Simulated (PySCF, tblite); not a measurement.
Isomers of C4H4F3O2P, one GFN2-xTB conformer each. Single-point energies are computed at PBE0/pcSseg-1 (PySCF, gas phase, no added dispersion term), electronic only.

```json
{"SMILES": "C#C[P@@](=O)(O)CC(F)(F)F", "GFN2-xTB relative energy (kJ/mol)": "3.6"}
{"SMILES": "C#CC[P@@](=O)(O)C(F)(F)F", "GFN2-xTB relative energy (kJ/mol)": "17.4"}
{"SMILES": "CC#C[P@](=O)(O)C(F)(F)F", "GFN2-xTB relative energy (kJ/mol)": "0.0"}
```

Conformers: `[CH:1]#[C:2][P@@:3](=[O:4])([OH:5])[CH2:6][C:7]([F:8])([F:9])[F:10]` with C2–P3–O5–H -139°, C2–P3–C6–C7 172°; `[CH:1]#[C:2][CH2:3][P@@:4](=[O:5])([OH:6])[C:7]([F:8])([F:9])[F:10]` with C2–C3–P4–O5 68°, C3–P4–O6–H -150°; `[CH3:1][C:2]#[C:3][P@:4](=[O:5])([OH:6])[C:7]([F:8])([F:9])[F:10]` with C3–P4–O6–H 134°.

Problem. What does PBE0/pcSseg-1 give for the same structures?

Solution. 
```
                  SMILES  PBE0/pcSseg-1 E (Eh)  PBE0/pcSseg-1 (kJ/mol)  GFN2-xTB (kJ/mol)  point group
C#C[P@@](=O)(O)CC(F)(F)F            -945.33119                     0.0                3.6           C1
 CC#C[P@](=O)(O)C(F)(F)F            -945.32867                     6.6                0.0           C1
C#CC[P@@](=O)(O)C(F)(F)F            -945.31763                    35.6               17.4           C1
```

GFN2-xTB puts CC#C[P@](=O)(O)C(F)(F)F lowest instead; measured from each level's own lowest isomer, the values differ by up to 18.2 kJ/mol (C#CC[P@@](=O)(O)C(F)(F)F: 17.4 against 35.6). Neighbours about 10 kJ/mol apart or less (C#C[P@@](=O)(O)CC(F)(F)F and CC#C[P@](=O)(O)C(F)(F)F) can change places with a better method, another conformer or zero-point energy.

Problem. Which frontier levels, dipoles and rotational constants go with these structures?

Solution. 
```
                  SMILES  HOMO (eV, PBE0/pcSseg-1)  LUMO (eV)  dipole (D)       A, B, C (MHz)
C#C[P@@](=O)(O)CC(F)(F)F                     -8.79      -0.72        4.00  2209, 735.8, 703.9
 CC#C[P@](=O)(O)C(F)(F)F                     -8.61      -0.76        4.35  1596, 816.2, 685.3
C#CC[P@@](=O)(O)C(F)(F)F                     -8.21       0.17        2.60   1430, 1145, 867.2
```

Problem. What happens when harmonic zero-point energies from GFN2-xTB frequencies are added?

Solution. 
```tsv
SMILES	ZPE (kJ/mol)	electronic (kJ/mol)	with ZPE (kJ/mol)
C#C[P@@](=O)(O)CC(F)(F)F	204.2	0.0	0.0
CC#C[P@](=O)(O)C(F)(F)F	204.0	6.6	6.4
C#CC[P@@](=O)(O)C(F)(F)F	202.0	35.6	33.4
```

The zero-point energies span 2.2 kJ/mol. The order is unchanged.

Wall times with 14 atoms in the input: PBE0/pcSseg-1 NMR shielding in PySCF (3 runs), 24 to 41 s each. They ran on one thread of Arm Neoverse V1 or Intel Xeon 6975P-C. The hosts were shared, so the times are rough.
